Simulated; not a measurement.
Reactions of CH₉GeNSi (`N[SiH2][CH2][GeH3]`).

Isolated molecules relaxed with PBE0-D4/def2-TZVP; ΔE leaves out vibrations. CCSD(T)/CBS adds triple-zeta CCSD(T) − MP2 to the extrapolated MP2 energy (def2 sets, frozen cores). This one scheme is used for every species. DFT in def2-TZVPP. Triplets are unrestricted, without spin–orbit coupling. For Ge outer-core shells are correlated without core-valence functions, which leaves a few kJ/mol of doubt a bond. Scalar relativity is left out up to krypton. One conformer a species, not always the lowest.

```json
{"reaction": "`N[SiH2][CH2][GeH3]` + BH₃ → `B[SiH2][CH2][GeH3]` + NH₃", "CCSD(T)/CBS(def2) (kcal/mol)": "15.9"}
{"reaction": "`N[SiH2][CH2][GeH3]` + CH₃NH₂ → `NCC[SiH2]N` + GeH₄", "CCSD(T)/CBS(def2) (kcal/mol)": "8.6"}
{"reaction": "`N[SiH2][CH2][GeH3]` + CH₄ → `C[SiH2][CH2][GeH3]` + NH₃", "CCSD(T)/CBS(def2) (kcal/mol)": "?"}
{"reaction": "`N[SiH2][CH2][GeH3]` + H–F → `N[SiH2]CF` + GeH₄", "CCSD(T)/CBS(def2) (kcal/mol)": "27.0"}
{"reaction": "`N[SiH2][CH2][GeH3]` + `[SiH3]S` → `[SiH3][S][GeH3]` + `C[SiH2]N`", "CCSD(T)/CBS(def2) (kcal/mol)": "-13.6"}
{"reaction": "`N[SiH2][CH2][GeH3]` → `C[NH][GeH2][SiH3]`", "CCSD(T)/CBS(def2) (kcal/mol)": "26.7"}
{"reaction": "`N[SiH2][CH2][GeH3]` + `O=CF` → `O=[CH][GeH3]` + `N[SiH2]CF`", "CCSD(T)/CBS(def2) (kcal/mol)": "?"}
{"reaction": "`N[SiH2][CH2][GeH3]` + `OCC=S` → `N[SiH2]CO` + `S=C[CH2][GeH3]`", "CCSD(T)/CBS(def2) (kcal/mol)": "7.2"}
{"reaction": "`N[SiH2][CH2][GeH3]` + `C[SiH](F)F` → `F[SiH](F)[GeH3]` + `CC[SiH2]N`", "CCSD(T)/CBS(def2) (kcal/mol)": "?"}
{"reaction": "`N[SiH2][CH2][GeH3]` → `[CH2]` (triplet) + `N[SiH2][GeH3]`", "CCSD(T)/CBS(def2) (kcal/mol)": "110.3"}
```

(1) Fill in the missing values. (An estimate is asked.)

Largest T1 diagnostic: 0.016, for `O=CF`.

## Answers

(1) The program gave: `N[SiH2][CH2][GeH3]` + CH₄ → `C[SiH2][CH2][GeH3]` + NH₃: +12.5 kcal/mol; `N[SiH2][CH2][GeH3]` + `O=CF` → `O=[CH][GeH3]` + `N[SiH2]CF`: +33.9 kcal/mol; `N[SiH2][CH2][GeH3]` + `C[SiH](F)F` → `F[SiH](F)[GeH3]` + `CC[SiH2]N`: +14.1 kcal/mol.

Wall-clock times of runs on species here (2 to 15 atoms): PBE0-D4/def2-TZVPP single point (25 runs), 0.15 to 6 s each on 2 to 4 threads, plus one NVIDIA H100 GPU for one of the runs; PBE0-D4/def2-TZVP relaxation (25 runs), 0.76 to 70 s each on 2 to 4 threads, plus one NVIDIA H100 GPU for one of the runs; CCSD(T)/def2-TZVPP single point (25 runs), 0.25 s to 18 min each on 2 to 4 threads, plus one NVIDIA H100 GPU for 2 of the runs; PBE0-D4/def2-TZVP vibrational analysis (20 runs), 1.2 s to 3.1 min each on 2 to 4 threads. They ran on various AMD EPYC, Arm Neoverse and Intel Xeon processors (where recorded). Some hosts and some GPUs were shared, and the program was a development build.
